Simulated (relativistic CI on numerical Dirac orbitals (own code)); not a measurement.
Cm¹⁴⁺: q coefficients and field-shift factors

Calculated at this level of theory: Dirac-Coulomb-Breit CI, orbitals from a KLI potential per configuration, derivatives by finite differences, unscaled Slater integrals, QED left out (own radial code, finite nucleus).

CI space (outside the closed core [Xe] 4f14 5d10): 5f6s²6p, 6s²6p², 5f²6s², 5f6s6p², 5f6s²6d, 5f³6s, 5f³6p, 6s6p³. Levels of other configurations are missing.

With x = (α/α₀)² − 1 an excitation energy changes as ω = ω₀ + qx; K = 2q/ω₀ is the relative enhancement. Terms are leading LS components, so labels can repeat. The field-shift factor is F = δν/δ⟨r²⟩ for the transition from the lowest level.

Lowest level 6s²6p² ³P0.

```csv
Level,ω₀ (cm⁻¹),q (cm⁻¹),F (GHz/fm²)
5f6s²6p ³G3,50953.8,346200,-227
5f6s²6p ³F2,59566.6,356700,-234
5f6s²6p ³D3,70677.6,362800,-225
5f6s²6p ³G4,72886.2,370100,-230
5f²6s² ³H4,120557.1,695700,-455
5f²6s² ³F2,130609.0,690700,-450
5f²6s² ³H5,133512.3,707800,-450
5f²6s² ³F3,140235.2,705700,-448
5f²6s² ¹G4,140828.0,701500,-446
5f²6s² ³H6,144669.6,714800,-446
5f²6s² ¹D2,153548.4,650800,-415
5f²6s² ³F4,154455.2,717300,-443
6s²6p² ³P1,156247.4,472000,-305
5f²6s² ³P0,158530.3,697100,-450
5f²6s² ¹I6,165295.0,710800,-446
5f²6s² ³P1,171012.5,487800,-314
5f²6s² ³P2,173632.6,680900,-442
6s²6p² ¹D2,176832.5,357700,-213
5f²6s² ¹S0,209343.2,706900,-439
5f6s²6p ³F3,222815.1,606900,-402
5f6s²6p ³G4,232480.3,610700,-400
5f6s²6p ³D2,232931.6,602700,-398
5f6s²6p ³D1,239461.2,607000,-401
```

At this charge transitions that keep the count of f electrons are usually good to a few per cent. Terms inside the open d or f shell come out 10 to 20 % too wide with unscaled integrals. Levels and lines within the n = 5 or 6 shells can be off by up to 10 % or somewhat more, and those that change n by about 2 %, since core polarisation is missing. Levels that differ in their count of f electrons can be misplaced by several ten thousand cm⁻¹, since the correlation energy of f electrons is missing or only estimated; rates across such gaps can be off by orders of magnitude.

Q: Which transition from the lowest level has the largest |K|?

A: 5f6s²6p ³G3 at 50953.8 cm⁻¹, K = 13.6.
